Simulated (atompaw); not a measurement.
samarium: PAW (atompaw) pseudisation with PBE, scalar-relativistic reference atom.

Input for atompaw 4.2.0.5:

```
Sm 62
GGA-PBE scalarrelativistic loggrid 2001 logderivrange -5 5 251
6 6 5 4 0 0
6 1 0
5 2 0
4 3 6
0 0 0
c
c
c
c
v
v
c
c
c
v
v
c
c
v
v
3
2.70 2.55 2.20 1.60
n
n
y
0.25
n
y
0.15
n
custom polynom vanderbiltortho sinc
4 0 troulliermartins
1.65
2.50
2.40
2.70
2.70
2.70
1.00
1.00
PWSCFOUT
UPFDX 0.0125d0 UPFXMIN -7.d0 UPFZMESH 62.d0
END
```

Command:

```bash
atompaw < Sm.input > Sm.log
```

Output (summary file):

```
Completed calculations for Sm (AE)

 Exchange-correlation type: GGA, Perdew-Burke-Ernzerhof

 Radial integration grid is logarithmic
 r0 =   1.0892634E-04 h =   6.7534333E-03   n =      2001 rmax =   8.0000000E+01

 Scalar relativistic calculation

 AEatom converged in  37 iterations
   nz     =  62.00
   delta  =       3.629268470706E-16

 All Electron Orbital energies:
  n  l      occupancy      energy
  1  0      2.0000000E+00 -3.4309351E+03
  2  0      2.0000000E+00 -5.6064492E+02
  3  0      2.0000000E+00 -1.2283510E+02
  4  0      2.0000000E+00 -2.4407939E+01
  5  0      2.0000000E+00 -3.1803140E+00
  6  0      2.0000000E+00 -2.6333891E-01
  2  1      6.0000000E+00 -5.0008363E+02
  3  1      6.0000000E+00 -1.0390628E+02
  4  1      6.0000000E+00 -1.8188759E+01
  5  1      6.0000000E+00 -1.7075059E+00
  6  1      0.0000000E+00 -8.8812685E-02
  3  2      1.0000000E+01 -7.8293926E+01
  4  2      1.0000000E+01 -9.4666409E+00
  5  2      0.0000000E+00 -1.2367959E-01
  4  3      6.0000000E+00 -1.8165950E-01

 Total energy
   Total                    :   -20854.42520813738884

 ---
 Completed calculations for Sm (SC)

 Exchange-correlation type: GGA, Perdew-Burke-Ernzerhof

 Radial integration grid is logarithmic
 r0 =   1.0892634E-04 h =   6.7534333E-03   n =      2001 rmax =   8.0000000E+01

 Scalar relativistic calculation

 SCatom converged in   4 iterations
   nz     =  62.00
   delta  =       1.997415204078E-16

 Valence Electron Orbital energies:
  n  l      occupancy      energy
   5  0      2.0000000E+00 -3.1803140E+00
   6  0      2.0000000E+00 -2.6333891E-01
   5  1      6.0000000E+00 -1.7075059E+00
   6  1      0.0000000E+00 -8.8812685E-02
   5  2      0.0000000E+00 -1.2367960E-01
   4  3      6.0000000E+00 -1.8165950E-01

 Total energy
   Total                    :   -20854.42520813148440
   Valence                  :     -603.82809669701385

 PAW parameters:
       lmax =            3
         rc =    2.7142556980511103
        irc =         1500
   rc_shape =    2.5541879789160258
    rc_vloc =    2.2015287215344426
    rc_core =    1.6027519858988899
   Vloc: Norm-conserving Troullier-Martins with l= 4;e=   0.0000E+00
   Projector type: polynomial pseudization + Vanderbilt ortho.
   Sinc^2 compensation charge shape zeroed at   2.5542E+00

 Number of basis functions     8
 No.   n  nodes  l      Energy         Cp coeff         Occ
  1    5    4    0   -0.3180314E+01  0.3285241E+01  0.2000000E+01
  2    6    5    0   -0.2633389E+00  0.3156897E+02  0.2000000E+01
  3    5    3    1   -0.1707506E+01  0.2732244E+01  0.6000000E+01
  4    6    4    1   -0.8881268E-01  0.9933844E+02  0.0000000E+00
  5    5    2    2   -0.1236796E+00  0.5345743E+03  0.0000000E+00
  6  999    3    2    0.2500000E+00  0.6239295E+02  0.0000000E+00
  7    4    0    3   -0.1816595E+00  0.8253014E+03  0.6000000E+01
  8  999    1    3    0.1500000E+00  0.3514566E+03  0.0000000E+00

 Eigenvalues of overlap operator (in the basis of projectors):
    1        5.55115490E-01
    2        6.10364365E-01
    3        9.58408681E-01
    4        1.52436360E+00
    5        3.04627884E+01
    6        1.24452989E+03
    7        4.43061496E+03
    8        1.05371078E+04

 Orbital leakage outside PAW augmentation regions
   orb  is_core?  %out_of_sphere
   1 0    T           0.00
   2 0    T          -0.00
   3 0    T           0.00
   4 0    T           0.00
   5 0    F           1.30
   6 0    F          88.16
   2 1    T          -0.00
   3 1    T           0.00
   4 1    T           0.00
   5 1    F           5.53
   6 1    F          96.72
   3 2    T          -0.00
   4 2    T           0.00
   5 2    F          56.93
   4 3    F           2.61

 Summary of PAW energies
   Total valence energy     :   -603.82809127969438
   Smooth energy            :     39.47323143205607
   One center               :   -643.30132271175046
   Smooth kinetic           :     91.83325670672500
   Vloc energy              :    -38.03821900723823
   Smooth exch-corr         :    -17.53133303237551
   One-center xc            :   -452.96173683325480
```

The run took about 16 s on one core of a shared server CPU.
